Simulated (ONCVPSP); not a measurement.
# What one change does to a pseudopotential (Th, ONCV)

* Element: Th
* Generator: ONCVPSP 4.0.1
* Type: optimised norm-conserving Vanderbilt (ONCV)
* Functional: LDA (Perdew-Zunger)
* Relativity: fully relativistic
* Frozen core: [Xe] 4f14 5d10
* Valence charge: 12
* Reference configuration: 6s2 6p6 6d2 7s2
* Partial waves: 6s+7s: rc 2.75 bohr, ncon 4, nbas 9, qcut 3.5 1/bohr, 3 projectors, debl 2.8 Ha; 6p: rc 2.00 bohr, ncon 4, nbas 8, qcut 3.6 1/bohr, 3 projectors, debl 0.5 Ha; 6d: rc 4.00 bohr, ncon 3, nbas 8, qcut 4.5 1/bohr, 2 projectors, debl 3.1 Ha; f scattering state at 0.19 Ha: rc 3.20 bohr, ncon 4, nbas 8, qcut 3.5 1/bohr, 1 projector
* Local potential: polynomial inside 1.60 bohr (lpopt 3, dvloc0 0 Ha)
* Core correction: Teter function, fcfact 3, rcfact 1.5

Open shells are filled in proportion to 2j + 1.

In the p channel the program set the typed energies aside and used -0.788, 0.250, 0.750 Ha (j = l + 1/2; the other j can differ). In the f channel the program set the typed energies aside and used -0.131 Ha (j = l + 1/2; the other j can differ).

Change: s: rc 3.32.

Cutoffs: the cutoffs (Ha) at which the residual kinetic energy of the hardest occupied pseudo-wave falls to 1 and 0.1 mHa per electron; they do not see the model core or the augmentation charge, which bear on the density cutoff. Errors are all-electron minus pseudo energies relative to the spin-unpolarised reference configuration.

**Question.** How do hardness, ghosts and transferability respond?

**Answer.** The potential gets neither clearly harder nor softer (41 Ha and 52 Ha → 41 Ha and 52 Ha); both files keep a bound ghost (p); of the 4 tests that both files solve, the error grows in 3 and shrinks in 0 by more than 15 % and 0.3 meV (median size 12.5 → 17.3 meV). More of the atom is replaced by a form fitted at one configuration, so other configurations suffer.

```tsv
quantity	base	changed
cutoff, loose	41 Ha	41 Ha
cutoff, tight	52 Ha	52 Ha
loose cutoff by channel	s 4.6 Ha, p 41 Ha, d 4.7 Ha	s 3.2 Ha, p 41 Ha, d 4.7 Ha
bound ghosts	p3/2	p3/2
GHOST(+) flags under 300 eV	s at 91.8 eV, p3/2 at 141.4 eV	s at 75.4 eV, p3/2 at 141.4 eV
error for 6s2 6p6 6d2 7s1, meV [ΔE 7.09 eV]	-2.7	-3.4
error for 6s2 6p6 6d2 7s0, meV [ΔE 19.56 eV]	-16	-20
error for 6s2 6p6 6d1 7s0, meV [ΔE 38.55 eV]	-8.7	-14
error for 5f1 6s2 6p6 6d1 7s2, meV [ΔE 0.32 eV]	+648	+648
p3/2: phases at 2.03 bohr within 0.05 rad from the reference energy up to (Ha; the scan ends near 5)	3.6	3.6
p1/2: phases at 2.03 bohr within 0.05 rad from the reference energy up to (Ha; the scan ends near 5)	to the end of the scan	to the end of the scan
d5/2: phases at 4.06 bohr within 0.05 rad from the reference energy up to (Ha; the scan ends near 5)	0.4	0.4
d3/2: phases at 4.06 bohr within 0.05 rad from the reference energy up to (Ha; the scan ends near 5)	0.4	0.4
f7/2: phases at 3.25 bohr within 0.05 rad from the reference energy up to (Ha; the scan ends near 5)	0.1	0.1
f5/2: phases at 3.25 bohr within 0.05 rad from the reference energy up to (Ha; the scan ends near 5)	0.0	0.0
rms error of d²Exc/dni dnj with the model core, mHa	2.89	3.12
```

Base: These tests converged, but a pseudo level misses the all-electron one widely, so the file describes the atom poorly there or has found another state: 5f1 6s2 6p6 6d1 7s2: 5f by 1.2 eV. Changed file: These tests converged, but a pseudo level misses the all-electron one widely, so the file describes the atom poorly there or has found another state: 5f1 6s2 6p6 6d1 7s2: 5f by 1.2 eV. A true bound ghost makes a file unfit for plane-wave use even where its test errors are small: the radial tests pick states by their node count and pass the ghost by.

Of two timed runs behind this, the shorter needed 7.7 s of wall time and the longer 8.1 s, on one thread (processor not recorded).
